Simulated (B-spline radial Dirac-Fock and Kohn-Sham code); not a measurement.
**How the binding energies of Po⁴⁴⁺ add up**

System: Po⁴⁴⁺, configuration [Kr] 4d4; nuclear rms radius 5.5628 fm (A = 209).

Method: Dirac-Fock ΔSCF + Breit + QED. Computed with an atomic code on a B-spline grid. Correlation energy is missing from these numbers. Energies are counted from the vacuum level.

All terms are in eV, carry their sign (relaxation lowers the binding energy) and add up to the binding energy; ⟨r⟩ is the mean radius of the orbital in the initial state.

```csv
subshell,−ε (Koopmans),relaxation,Gaunt,retardation,QED,binding energy,⟨r⟩ (bohr)
K,95833.0,-65.19,-390.05,37.27,-185.83,95229.2,0.016
L1,19167.7,-27.35,-46.29,3.57,-29.07,19068.6,0.065
L2,18476.9,-32.30,-77.45,7.87,-1.14,18373.9,0.053
L3,16016.0,-27.99,-51.56,11.52,-3.39,15944.5,0.062
M1,6253.7,-7.30,-9.66,0.77,-6.97,6230.5,0.166
M2,5947.7,-8.22,-15.91,1.43,-0.46,5924.5,0.157
M3,5373.8,-6.92,-10.43,2.42,-0.91,5358.0,0.172
M4,4885.9,-9.05,-7.28,0.68,0.52,4870.7,0.150
M5,4765.4,-8.50,-5.22,0.75,0.20,4752.7,0.154
N1,2811.6,-1.13,-3.05,0.30,-2.17,2805.5,0.340
N2,2669.5,-1.24,-4.86,0.49,-0.13,2663.7,0.336
N3,2489.9,-1.03,-3.20,0.82,-0.28,2486.2,0.360
"N4,5",2260.8,-1.12,-1.72,0.30,0.09,2258.4,0.355
```

For the deepest level, K (1s), the Breit terms make up -0.370 % of the binding energy, QED -0.195 % and orbital relaxation -0.068 %.

Going to the tabulated ground configuration of the next ion removes an electron from N4,5 (4d), computed at 2258.4 eV. NIST lists 2281 ± 4 eV as the ionisation energy of this species (theoretical), +22.65 eV from the computed value. Where a p, d or f shell is open in either ion the computed value averages over both j values and all terms, while the table refers to the lowest levels; that difference holds spin-orbit splitting (largest in heavy or highly charged ions), term energies where several electrons share open shells, and correlation, and it can reach 10 % or more.
